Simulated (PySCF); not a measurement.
Ligand series L-Au-X. Gas-phase values, no solvent. One relaxed conformer stands for each flexible species; it need not be the lowest. Multiplicities are imposed; where one is given, others were not computed. In the def2 sets, heavy atoms carry core potentials. All members: neutral, multiplicity 1. Level: B3LYP-D3(BJ)/def2-TZVP // PBE-D3(BJ)/def2-SVP (PySCF), beside PBE-D3(BJ)/def2-TZVP // PBE-D3(BJ)/def2-SVP (PySCF) at the same geometries. B3LYP has the VWN-RPA correlation part, as in Gaussian. 

| species | HOMO–LUMO gap, PBE (eV) | HOMO–LUMO gap, B3LYP-D3(BJ) (eV) |
|---|---|---|
| [Au(H2O)(OH)] | 2.87 | 4.70 |
| [Au(H2O)(Cl)] | 3.17 | 4.82 |
| [Au(CNH)(OH)] | 3.48 | 5.21 |
| [Au(CO)(H)] | 3.63 | 5.17 |
| [Au(CNH)(CH3)] | 3.79 | 5.25 |
| [Au(CO)(CN)] | 3.81 | withheld |
| [Au(H2O)(CH3)] | 3.93 | 5.23 |
| [Au(H2O)(CN)] | 4.20 | 5.75 |

Question: Fit y = a + b·x, y being the HOMO–LUMO gap at the first level, to the 7 complete rows by least squares, with x = the PBE value in eV. Give a, b and the rms residual, and predict the withheld value.

Answer: Means of the 7 rows: x̄ = 3.5814, ȳ = 5.1614 eV. Σ(x − x̄)² = 1.2357 and Σ(x − x̄)(y − ȳ) = 0.87069, so b = 0.705 and a = ȳ − b·x̄ = 2.637 eV. The rms residual is 0.105 eV. At x = 3.81 the line gives 5.32 eV. The run for [Au(CO)(CN)] gave 5.39 eV, so the line is off by 0.07 eV, within twice the rms residual.

Codes: PySCF.
